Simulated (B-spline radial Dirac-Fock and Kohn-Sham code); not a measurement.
Form factor and incoherent scattering function of Rn³⁶⁺

System: Rn³⁶⁺ in the configuration [Kr] 4d10 4f4.

Method: relativistic Hartree-Fock (Dirac-Fock) wave functions, averaged over the configuration. Computed with a radial finite-basis atomic code. f₀ is the Fourier transform of the spherical electron density, S the Waller-Hartree incoherent function, and s = sin θ/λ. The electron scattering factor follows from the Mott-Bethe formula f_e = 0.023934 Å⁻¹·(Z − f₀)/s².

```
s (Å⁻¹)      f₀       S  f_e (Å)
      0  50.000   0.000        –
   0.05  49.932   0.052  345.305
    0.1  49.727   0.208   86.816
   0.15  49.389   0.465   38.945
    0.2  48.921   0.818   22.186
   0.25  48.330   1.261   14.425
    0.3  47.622   1.786   10.206
   0.35  46.807   2.384    7.658
    0.4  45.893   3.047    6.000
   0.45  44.891   3.763    4.859
    0.5  43.812   4.524    4.039
    0.6  41.470   6.141    2.960
    0.7  38.962   7.826    2.298
    0.8  36.380   9.524    1.856
    0.9  33.807  11.193    1.542
      1  31.317  12.807    1.309
    1.1  28.965  14.356    1.128
    1.2  26.791  15.834    0.984
    1.4  23.068  18.590    0.768
    1.6  20.186  21.110    0.615
    1.8  18.032  23.416    0.502
      2  16.425  25.516    0.416
    2.5  13.659  29.869    0.277
      3  11.440  33.112    0.198
    3.5   9.407  35.584    0.150
      4   7.722  37.554    0.117
      5   5.650  40.546    0.077
      6   4.692  42.709    0.054
```

f₀ starts at the number of electrons, 50, and has fallen to half at s ≈ 1.30 Å⁻¹. The sum of ⟨r²⟩ over the electrons is 3.721 bohr². For an ion f_e diverges as s goes to zero, because of the net charge.
